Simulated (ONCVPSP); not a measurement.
## Am ONCV: all-electron and pseudo phase curves

Am (Z = 95), optimised norm-conserving Vanderbilt (ONCV), made with ONCVPSP 4.0.1 (PBE, fully relativistic). Core [Xe] 4f14 5d10 5f6, reference 6s2 6p6 6d1 7s1.5 7p0.5. Waves: 6s+7s: rc 2.55 bohr, ncon 3, nbas 6, qcut 5.8 1/bohr, 2 projectors; 6p+7p: rc 2.45 bohr, ncon 4, nbas 7, qcut 4.4 1/bohr, 2 projectors; 6d: rc 2.70 bohr, ncon 4, nbas 7, qcut 3.2 1/bohr, 2 projectors, debl 3.8 Ha. Local part: polynomial inside 1.70 bohr (lpopt 4, dvloc0 0 Ha). Core correction: Teter function, fcfact 5.75, rcfact 1.3.

Open shells are filled in proportion to 2j + 1.

The phase is arctan(r·R′/R) of the radial function R(r), unwrapped; energies in Ha, scanned from -4 to 5 Ha. A pole is an energy at which the radial function vanishes at the test radius. The pseudo phase is shifted by a multiple of π to meet the all-electron one at the reference energy, and phase errors are pseudo minus all-electron; the curves can meet again beyond the range given. Levels narrower than the energy grid can be missing from the lists of poles.

For each channel, where are the poles, and over which energies does the pseudopotential scatter like the atom?

```json
{"channel": "s", "radius (bohr)": "2.59", "reference energy (Ha)": "-0.18", "poles, all-electron": "-1.93, 2.10", "poles, pseudo": "-1.93, 2.03, 4.05", "unbroken range about the reference energy with phases within 0.05 rad": "below 2.9", "phase error 1 Ha above the reference energy (rad)": "-0.002"}
{"channel": "p3/2", "radius (bohr)": "2.48", "reference energy (Ha)": "-0.05", "poles, all-electron": "-0.47, 4.08", "poles, pseudo": "-0.47, 3.71", "unbroken range about the reference energy with phases within 0.05 rad": "below 4.1", "phase error 1 Ha above the reference energy (rad)": "-0.003"}
{"channel": "p1/2", "radius (bohr)": "2.48", "reference energy (Ha)": "-0.07", "poles, all-electron": "-1.07, 3.26", "poles, pseudo": "-1.07, 3.10", "unbroken range about the reference energy with phases within 0.05 rad": "below 3.9", "phase error 1 Ha above the reference energy (rad)": "-0.005"}
{"channel": "d5/2", "radius (bohr)": "2.73", "reference energy (Ha)": "-0.09", "poles, all-electron": "0.63, 4.41", "poles, pseudo": "0.63, 4.40", "unbroken range about the reference energy with phases within 0.05 rad": "below 2.0", "phase error 1 Ha above the reference energy (rad)": "-0.002"}
{"channel": "d3/2", "radius (bohr)": "2.73", "reference energy (Ha)": "-0.11", "poles, all-electron": "0.53, 4.24", "poles, pseudo": "0.53, 4.24", "unbroken range about the reference energy with phases within 0.05 rad": "the whole range", "phase error 1 Ha above the reference energy (rad)": "-0.001"}
```

Phases in the p3/2 channel:

```
E (Ha)  all-electron  pseudo
 -3.98         1.383   1.383
 -3.50         1.363   1.363
 -3.02         1.335   1.335
 -2.54         1.291   1.291
 -2.06         1.209   1.209
 -1.58         0.974   0.973
 -1.10        -0.627  -0.627
 -0.62        -1.498  -1.498
 -0.14        -1.687  -1.687
  0.34        -1.838  -1.838
  0.82        -2.120  -2.121
  1.30        -3.161  -3.179
  1.78        -4.204  -4.218
  2.26        -4.470  -4.481
  2.74        -4.578  -4.590
  3.22        -4.640  -4.657
  3.70        -4.684  -4.712
  4.18        -4.719  -4.779
  4.66        -4.754  -4.982
```

Cost: the ONCVPSP run behind this took 9.4 s of wall time on one thread (processor not recorded).
